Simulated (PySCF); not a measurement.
PySCF input file for C₂H₄BFO₂, SMILES O[C@@H]1COB1F, PBE0-D3(BJ)/def2-SVP. The structure is a stationary point at PBE0-D3(BJ)/def2-SVP. The structure was generated by enumeration; whether it is a known compound was not checked. One conformer was computed; it need not be the lowest.

```python
import numpy as np
from pyscf import gto, scf, dft, df
from pyscf.hessian import thermo

mol = gto.M(
    atom='''
    O     1.65020002   -1.15902757   -0.04569883
    C     0.37409369   -0.75518118    0.34346609
    C    -0.82653748   -0.97311571   -0.61044258
    O    -1.30085938    0.39697935   -0.48898864
    B    -0.21212491    0.72476399    0.25152718
    F     0.10306588    1.93768229    0.65391608
    H     2.01836543   -0.51116166   -0.65300432
    H     0.16331565   -1.21429725    1.32431447
    H    -0.52222201   -1.19113966   -1.64594951
    H    -1.60648972   -1.68019493   -0.28888247
    ''',
    basis='def2-SVP',
    charge=0,
    spin=0,
    max_memory=1600,
    verbose=3,
)
mf = dft.RKS(mol, xc='pbe0').density_fit(auxbasis='def2-universal-jkfit')
mf.disp = 'd3bj'
mf.grids.level = 3
mf.conv_tol = 1e-11
mf.max_cycle = 100
mf.kernel()

# [left out here: the lines that compute and print the analytic Hessian (its translational invariance restored by hand, since the grid's response is missing), thermochemistry and intensities]
```

Log of the run:

```
converged SCF energy = -353.18727423463

WARN: DFTD3 does not support analytical Hessian, using finite difference


WARN: Mole.unit (angstrom) is changed to Bohr

Mode                                 0                   1                   2
Irrep
Freq [cm^-1]                      148.5146            173.9081            226.6669
Reduced mass [au]                   2.9667              2.1435              1.9393
Force const [Dyne/A]                0.0386              0.0382              0.0587
Char temp [K]                     213.6794            250.2151            326.1233
Normal mode                   x     y     z       x     y     z       x     y     z
       0   O                -0.02 -0.01 -0.06    0.03 -0.10  0.05   -0.02 -0.12 -0.06
       1   C                 0.01  0.00  0.04    0.04  0.03 -0.06    0.04  0.02 -0.02
       2   C                -0.02 -0.03  0.09    0.03  0.03 -0.04    0.02  0.01  0.03
       3   O                 0.09  0.02 -0.12   -0.02 -0.01  0.06    0.01  0.00  0.01
       4   B                 0.03  0.02 -0.02    0.03  0.04 -0.02    0.03  0.03 -0.04
       5   F                -0.06  0.01  0.07   -0.07  0.05  0.01   -0.07  0.04  0.02
       6   H                -0.16 -0.14 -0.29   -0.11 -0.46 -0.42    0.36  0.22  0.54
       7   H                 0.11  0.03  0.07   -0.00  0.09 -0.04    0.00  0.11  0.02
       8   H                -0.08 -0.23  0.12    0.00  0.10 -0.06    0.00 -0.02  0.04
       9   H                -0.08  0.09  0.23    0.07 -0.03 -0.07    0.03  0.01  0.08
Mode                                 3                   4                   5
Irrep
Freq [cm^-1]                      344.9074            459.3767            620.2397
Reduced mass [au]                   4.2151              3.5146              7.9750
Force const [Dyne/A]                0.2954              0.4370              1.8076
Char temp [K]                     496.2450            660.9408            892.3869
Normal mode                   x     y     z       x     y     z       x     y     z
       0   O                -0.05 -0.02 -0.07    0.09  0.02  0.04   -0.05  0.04  0.01
       1   C                -0.02 -0.07  0.09    0.01 -0.10 -0.06   -0.06 -0.04 -0.06
       2   C                 0.07  0.03 -0.02   -0.11  0.02 -0.01   -0.03 -0.10 -0.05
       3   O                 0.07  0.01  0.02    0.05  0.06  0.03    0.05 -0.10  0.03
       4   B                -0.01 -0.02  0.13    0.05 -0.05  0.04    0.07  0.06 -0.01
       5   F                -0.04  0.06 -0.07   -0.06  0.01 -0.04    0.03  0.11  0.05
       6   H                -0.13  0.03 -0.06    0.08  0.05  0.07   -0.06  0.08  0.05
       7   H                 0.02 -0.24  0.02   -0.01 -0.19 -0.11   -0.10 -0.03 -0.06
       8   H                 0.22  0.11  0.01   -0.32 -0.05 -0.06   -0.10 -0.10 -0.07
       9   H                 0.02 -0.01 -0.19   -0.14  0.13  0.14   -0.03 -0.09 -0.03
Mode                                 6                   7                   8
Irrep
Freq [cm^-1]                      651.9000            795.0310            909.5243
Reduced mass [au]                   5.3020              3.6831              2.1386
Force const [Dyne/A]                1.3276              1.3716              1.0423
Char temp [K]                     937.9390           1143.8726           1308.6030
Normal mode                   x     y     z       x     y     z       x     y     z
       0   O                 0.06 -0.05 -0.00   -0.09  0.02  0.02    0.03 -0.01 -0.01
       1   C                 0.02 -0.01 -0.03    0.01  0.11 -0.09    0.04  0.09  0.03
       2   C                 0.00 -0.02 -0.00    0.05  0.01 -0.01   -0.14 -0.02 -0.04
       3   O                -0.05 -0.02 -0.08    0.08 -0.02  0.02    0.05 -0.05 -0.01
       4   B                -0.16  0.04  0.13   -0.01 -0.04  0.11   -0.02 -0.02  0.08
       5   F                 0.06  0.07  0.01   -0.01 -0.05 -0.03    0.00 -0.00 -0.01
       6   H                 0.12 -0.07  0.01    0.07 -0.08  0.02    0.11 -0.04  0.00
       7   H                 0.04 -0.18 -0.11   -0.12  0.12 -0.11    0.15  0.35  0.18
       8   H                -0.13 -0.12 -0.02   -0.19 -0.11 -0.06    0.09  0.10 -0.00
       9   H                 0.05 -0.00  0.16    0.16  0.02  0.28   -0.29 -0.00 -0.36
Mode                                 9                  10                  11
Irrep
Freq [cm^-1]                      989.6241           1040.7658           1126.4486
Reduced mass [au]                   4.0136              3.4477              1.2857
Force const [Dyne/A]                2.3159              2.2003              0.9612
Char temp [K]                    1423.8488           1497.4303           1620.7087
Normal mode                   x     y     z       x     y     z       x     y     z
       0   O                 0.00  0.01  0.01   -0.01 -0.01 -0.01   -0.05  0.03  0.01
       1   C                -0.04 -0.03 -0.10    0.06  0.05  0.13    0.04  0.07 -0.00
       2   C                 0.04 -0.16  0.04    0.01 -0.12 -0.13   -0.04 -0.05  0.04
       3   O                -0.00  0.14  0.02   -0.01  0.07  0.03    0.01  0.02  0.01
       4   B                -0.02 -0.02  0.04   -0.01  0.00 -0.02    0.01  0.02 -0.03
       5   F                -0.01  0.01 -0.01   -0.00 -0.00 -0.00   -0.00 -0.01  0.00
       6   H                 0.04 -0.02  0.00   -0.06  0.03 -0.00    0.37 -0.24 -0.01
       7   H                 0.06  0.26  0.06    0.04 -0.07  0.07    0.12 -0.61 -0.31
       8   H                 0.24 -0.04  0.08   -0.36 -0.10 -0.24    0.16  0.08  0.07
       9   H                -0.04 -0.15 -0.15    0.02 -0.02  0.10   -0.08 -0.11 -0.16
Mode                                12                  13                  14
Irrep
Freq [cm^-1]                     1171.6781           1184.3740           1210.3930
Reduced mass [au]                   1.1831              3.1194              1.8287
Force const [Dyne/A]                0.9569              2.5781              1.5785
Char temp [K]                    1685.7840           1704.0505           1741.4860
Normal mode                   x     y     z       x     y     z       x     y     z
       0   O                 0.03 -0.01 -0.01   -0.07  0.03  0.02   -0.07  0.03  0.03
       1   C                -0.04  0.03  0.00    0.08 -0.05 -0.00    0.07 -0.09 -0.04
       2   C                 0.03  0.00 -0.06   -0.02  0.04 -0.05    0.08  0.00  0.02
       3   O                -0.01 -0.01  0.06   -0.09  0.01 -0.04    0.02 -0.02  0.02
       4   B                -0.02  0.03 -0.01    0.10 -0.10  0.05   -0.09  0.03 -0.04
       5   F                -0.00 -0.01 -0.00    0.01  0.05  0.01    0.01 -0.00  0.00
       6   H                 0.03 -0.02 -0.02    0.17 -0.12  0.01    0.12 -0.09  0.02
       7   H                -0.10 -0.07 -0.06    0.27  0.09  0.11    0.36  0.10  0.12
       8   H                 0.32 -0.59  0.14    0.18 -0.26  0.06   -0.24  0.14 -0.10
       9   H                -0.34  0.47  0.03    0.10 -0.02  0.12   -0.31  0.37 -0.12
Mode                                15                  16                  17
Irrep
Freq [cm^-1]                     1288.6581           1347.3667           1434.2481
Reduced mass [au]                   1.6676              1.5354              1.8612
Force const [Dyne/A]                1.6317              1.6423              2.2557
Char temp [K]                    1854.0920           1938.5608           2063.5636
Normal mode                   x     y     z       x     y     z       x     y     z
       0   O                -0.03 -0.02  0.02    0.02  0.02 -0.04   -0.02  0.04 -0.02
       1   C                 0.15  0.02 -0.04   -0.05  0.01  0.04    0.09 -0.09  0.03
       2   C                -0.00 -0.02  0.05    0.07 -0.02  0.04   -0.06  0.01 -0.03
       3   O                -0.03  0.01 -0.03   -0.04 -0.01 -0.03    0.05  0.01  0.03
       4   B                 0.01 -0.05  0.01    0.06 -0.09  0.02   -0.10  0.01 -0.05
       5   F                 0.00  0.02  0.00    0.00  0.03  0.01    0.01  0.01  0.00
       6   H                -0.45  0.26  0.06    0.39 -0.24 -0.09    0.23 -0.17 -0.07
       7   H                -0.38 -0.08 -0.20   -0.45  0.09 -0.00   -0.51  0.18  0.04
       8   H                 0.02  0.04  0.04   -0.25  0.15 -0.08    0.22 -0.02  0.06
       9   H                -0.22  0.11 -0.18   -0.21  0.19 -0.13    0.14 -0.11  0.18
Mode                                18                  19                  20
Irrep
Freq [cm^-1]                     1476.5116           1555.2021           3080.0649
Reduced mass [au]                   1.2525              4.4347              1.0580
Force const [Dyne/A]                1.6088              6.3196              5.9135
Char temp [K]                    2124.3714           2237.5895           4431.5277
Normal mode                   x     y     z       x     y     z       x     y     z
       0   O                -0.01  0.01 -0.00    0.01 -0.01  0.00   -0.00  0.00  0.00
       1   C                 0.03 -0.04  0.00   -0.03  0.05 -0.00    0.00  0.01 -0.01
       2   C                 0.02  0.05  0.03    0.01  0.05  0.02   -0.02 -0.05 -0.04
       3   O                -0.01  0.01 -0.00    0.05  0.02  0.04   -0.00 -0.00 -0.00
       4   B                 0.02  0.09  0.03   -0.10 -0.19 -0.10    0.00  0.00  0.00
       5   F                -0.01 -0.03 -0.01    0.02  0.07  0.02   -0.00 -0.00 -0.00
       6   H                 0.07 -0.04 -0.00   -0.05  0.03  0.00   -0.00 -0.00 -0.00
       7   H                -0.11  0.05  0.02    0.12 -0.05 -0.03   -0.03 -0.06  0.12
       8   H                -0.34 -0.52  0.03   -0.12 -0.23  0.04   -0.20  0.12  0.65
       9   H                 0.09 -0.31 -0.52    0.08 -0.13 -0.20    0.47  0.42 -0.21
Mode                                21                  22                  23
Irrep
Freq [cm^-1]                     3089.0556           3158.8708           3899.3292
Reduced mass [au]                   1.0851              1.1150              1.0676
Force const [Dyne/A]                6.1005              6.5553              9.5636
Char temp [K]                    4444.4633           4544.9117           5610.2665
Normal mode                   x     y     z       x     y     z       x     y     z
       0   O                 0.00 -0.00  0.00    0.00  0.00 -0.00    0.03  0.04 -0.04
       1   C                 0.01  0.03 -0.07   -0.00 -0.00  0.01   -0.00  0.00 -0.00
       2   C                -0.00  0.00  0.01   -0.06 -0.03  0.07   -0.00  0.00  0.00
       3   O                 0.00  0.00  0.00    0.00  0.00 -0.00   -0.00  0.00 -0.00
       4   B                -0.00 -0.00 -0.00   -0.00  0.00  0.00   -0.00 -0.00  0.00
       5   F                 0.00  0.00 -0.00    0.00  0.00 -0.00    0.00  0.00 -0.00
       6   H                -0.00  0.01 -0.01    0.00 -0.00  0.00   -0.38 -0.65  0.61
       7   H                -0.17 -0.41  0.83    0.01  0.03 -0.07   -0.00 -0.01  0.01
       8   H                 0.05 -0.03 -0.14    0.17 -0.12 -0.61    0.00 -0.00 -0.00
       9   H                -0.03 -0.02  0.01    0.49  0.43 -0.20   -0.00 -0.00 -0.00
temperature 298.1500 [K]
pressure 101325.00 [Pa]
Rotational constants [GHz] 5.39848 3.34619 2.21380
Symmetry number 1
Zero-point energy (ZPE) 0.07149 [Eh]   187709.989 [J/mol]
                           tot       elec      trans        rot        vib
Entropy [J/mol/K]       319.727      0.000    164.847    110.828     44.053
Cv [J/mol/K]             82.269      0.000     12.472     12.472     57.325
Cp [J/mol/K]             90.583      0.000     20.786     12.472     57.325
Internal energy [J/mol]                      3718.434   3718.434 195555.000
Internal energy [Eh]   -353.10996  -353.18727
Enthalpy [J/mol]                             6197.391   3718.434 195555.000
Enthalpy [Eh]          -353.10901
Gibbs free energy [J/mol]                  -42951.651 -29324.819 182420.719
Gibbs free energy [Eh] -353.14532
static polarisability / bohr^3: [[36.074  1.871  0.88 ]
 [ 1.87  37.105  2.433]
 [ 0.88   2.434 33.154]]
largest difference of analytic and finite-field dipole derivatives / e: 0.0002939310089987712
mode   freq/cm-1   IR/(km/mol)   Raman/(A^4/amu)   depolarisation
   1      148.51         7.937             0.220            0.735
   2      173.91        40.320             1.075            0.728
   3      226.67        69.812             1.175            0.747
   4      344.91         7.413             1.180            0.720
   5      459.38         4.260             1.452            0.427
   6      620.24         1.399             3.675            0.713
   7      651.90        11.013             3.295            0.092
   8      795.03        13.562             6.686            0.160
   9      909.52        16.279             6.932            0.612
  10      989.62        56.001             2.242            0.731
  11     1040.77        22.243             3.867            0.271
  12     1126.45        58.154             2.633            0.665
  13     1171.68         5.479             7.664            0.749
  14     1184.37       177.831             3.430            0.197
  15     1210.39        16.078             2.396            0.590
  16     1288.66        11.304             1.699            0.681
  17     1347.37        54.266             3.451            0.745
  18     1434.25        24.760             3.947            0.744
  19     1476.51        64.167            11.736            0.598
  20     1555.20       357.518             2.982            0.271
  21     3080.06        30.857           107.298            0.109
  22     3089.06         8.263           117.129            0.207
  23     3158.87        19.737            79.697            0.722
  24     3899.33        48.841            61.489            0.255
max |gradient| / (hartree/bohr): 0.0001316322992424222
APT charges: [-0.5809  0.2568  0.3166 -0.7602  1.1477 -0.5964  0.265   0.0062 -0.0236
 -0.0313]
```

The calculation finished and met its thresholds.

Cost: very roughly 5 core-minutes.
